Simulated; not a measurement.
Species: B₂H₆, charge 0, singlet. Diborane, with two bridging hydrogens.
B3LYP-D3(BJ)/def2-TZVP minimum from the program:
```
B
H 1 1.1863
H 1 1.1863 2 121.75
H 1 1.3121 2 109.03 3 128.25
B 4 1.3121 1 84.12 2 112.47
H 5 1.1863 4 109.03 1 112.47
H 5 1.1863 6 121.75 4 -128.25
H 5 1.3121 6 109.03 4 103.51
```

Total energies in cc-pVTZ, 12 correlated electrons, 2 frozen orbitals. Radicals and triplets start from unrestricted determinants; spin-orbit coupling is neglected. Cores are frozen in correlated methods. No relativity.

```csv
method,program,energy (Eh),minus CCSDT(Q) (mEh)
HF,unnamed code,-52.83499,309.38
MP2,unnamed code,-53.09719,47.18
CCSD,unnamed code,-53.13398,10.39
CCSD(T),unnamed code,-53.14323,1.14
CCSDT(Q),unnamed code,-53.14437,0.00
```

Rough core times of the program's runs on a shared machine: CCSD(T) under 20 s, CCSDT(Q) 20 min.
